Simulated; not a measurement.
C₁₃H₁₄O₂S, SMILES CCc1ccc2cccc(S(C)(=O)=O)c2c1.

Geometry: B3LYP-D3(BJ)/def2-SVP. This is a generated structure with no PubChem entry under its InChIKey; it may be hypothetical. One conformer was computed; it need not be the lowest.

Computed with B3LYP-D3(BJ)/def2-SVP.

Each state was relaxed at this level (stationary points, no frequency check), unrestricted for open shells, gas phase, no zero-point terms. λ is the four-point inner reorganisation energy.

| quantity | at the neutral's geometry (eV) | adiabatic (eV) | at the other state's geometry (eV) | relaxation of that state (meV) | relaxation of the neutral (meV) | λ (meV) |
|---|---|---|---|---|---|---|
| ionisation energy | 7.99 | 7.84 | 7.69 | 145 | 148 | 293 |
| T1 energy | 3.03 | 2.59 | 2.19 | 440 | 400 | 840 |
